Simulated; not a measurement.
A set of 12 reactions (atomization), with CCSD(T)/CBS values in kJ/mol:

```csv
reaction,ΔE
`B[SiH2]N[SiH2]F` → B• + F• + 7 H• + N• + 2 Si•,4051.7
`C1CO[SiH2]N1` → 2 C• + 7 H• + N• + O• + Si•,4599.2
`F[CH2][SnH2][Cl]` → C• + Cl• + F• + 4 H• + Sn•,2427.2
`C/C(O)=C/Br` → Br• + 3 C• + 5 H• + O•,3923.7
`FC#[C][GeH3]` → 2 C• + F• + Ge• + 3 H•,2451.5
`C/N=C(\C)[SiH3]` → 3 C• + 9 H• + N• + Si•,5162.4
`BC([SiH3])C#C` → B• + 3 C• + 7 H• + Si•,4540.9
`CC(C)[NH][Al]([F])[F]` → Al• + 3 C• + 2 F• + 8 H• + N•,6039.2
`CC1CCC1` → 5 C• + 10 H•,6043.5
`C/C(F)=C1\O[SiH2]1` → 3 C• + F• + 5 H• + O• + Si•,4349.8
`OCC[SiH2]O` → 2 C• + 8 H• + 2 O• + Si•,4867.2
`FC(Cl)C=S` → 2 C• + Cl• + F• + 2 H• + S•,2547.0
```

Computed with an electronic-structure code on PBE0-D4/def2-TZVP structures; ΔE is electronic, products minus reactants. CCSD(T)/CBS adds triple-zeta CCSD(T) − MP2 to the extrapolated MP2 energy (def2 sets, frozen cores). This one scheme is used for every species, atoms too. Double bonds are as drawn, so ΔE can hold a change between cis and trans. DFT in def2-TZVPP. B3LYP here is the variant with VWN-RPA as its local correlation; programs differ in this. No spin–orbit coupling; open shells (•) take unrestricted orbitals. Spin–orbit coupling would lower the free atoms: a little for Al, B, C, Cl, F, O, S, Si; clearly for Br, Ge; strongly for Sn. Elements past krypton have def2 core potentials. Bonds to Br, Ge, Sn are less sure, by a few kJ/mol each and by 10 to 20 or more in all where they break to atoms, as the def2 sets lack core-valence functions. Scalar relativity is left out up to krypton. One conformer a species, not always the lowest.

Give the mean, mean absolute and largest difference (level minus CCSD(T)/CBS, kJ/mol) for: PBE-D4, r2SCAN-D4, PBE0-D4, B3LYP-D4, ωB97X-V, B2PLYP, PBE0, HF/def2-TZVPP, MP2/def2-TZVPP, CCSD/def2-TZVPP, HF/def2-QZVPP, MP2/def2-QZVPP, HF/CBS(def2), CCSD/CBS(def2). (Estimate.)

The program gave:
```json
{"level": "PBE-D4", "mean": "83.9", "mean absolute": "84.2", "largest": "151.5"}
{"level": "r2SCAN-D4", "mean": "7.5", "mean absolute": "15.8", "largest": "37.4"}
{"level": "PBE0-D4", "mean": "7.0", "mean absolute": "28.2", "largest": "62.0"}
{"level": "B3LYP-D4", "mean": "-5.7", "mean absolute": "14.9", "largest": "-34.1"}
{"level": "ωB97X-V", "mean": "10.8", "mean absolute": "13.5", "largest": "29.2"}
{"level": "B2PLYP", "mean": "-46.9", "mean absolute": "46.9", "largest": "-70.0"}
{"level": "PBE0", "mean": "-12.5", "mean absolute": "28.8", "largest": "-66.4"}
{"level": "HF/def2-TZVPP", "mean": "-1158.6", "mean absolute": "1158.6", "largest": "-1577.8"}
{"level": "MP2/def2-TZVPP", "mean": "-37.4", "mean absolute": "41.2", "largest": "-89.7"}
{"level": "CCSD/def2-TZVPP", "mean": "-174.1", "mean absolute": "174.1", "largest": "-235.3"}
{"level": "HF/def2-QZVPP", "mean": "-1152.2", "mean absolute": "1152.2", "largest": "-1564.9"}
{"level": "MP2/def2-QZVPP", "mean": "27.6", "mean absolute": "32.7", "largest": "67.8"}
{"level": "HF/CBS(def2)", "mean": "-1151.2", "mean absolute": "1151.2", "largest": "-1563.0"}
{"level": "CCSD/CBS(def2)", "mean": "-64.8", "mean absolute": "64.8", "largest": "-84.4"}
```

The largest T1 diagnostic in the set is 0.018, for Al• (customary mark 0.045).

CCSD(T)/CBS is a level of theory with its own doubt, and the functionals carry their triple-zeta basis error, so these figures describe this set and don't rank the functionals.

Wall-clock times of runs on species here (7 to 15 atoms): PBE-D4/def2-TZVPP single point (12 runs), 1 to 3.5 s each on 2 to 4 threads, plus one NVIDIA H100 GPU for one of the runs; B3LYP-D4/def2-TZVPP single point (12 runs), 1.8 to 7 s each on 2 to 4 threads, plus one NVIDIA H100 GPU for one of the runs; r2SCAN-D4/def2-TZVPP single point (12 runs), 1.5 to 7.5 s each on 2 to 4 threads, plus one NVIDIA H100 GPU for one of the runs; MP2/def2-QZVPP single point (12 runs), 6 to 45 s each on 2 to 4 threads, plus one NVIDIA H100 GPU for one of the runs; PBE0-D4/def2-TZVP relaxation (12 runs), 9 to 66 s each on 2 to 4 threads, plus one NVIDIA H100 GPU for one of the runs; CCSD(T)/def2-TZVPP single point (12 runs), 8.5 s to 14 min each on 2 to 4 threads, plus one NVIDIA H100 GPU for one of the runs. They ran on various AMD EPYC, Arm Neoverse and Intel Xeon processors. The hosts and some GPUs were shared, so the times are rough. The program was a development build.
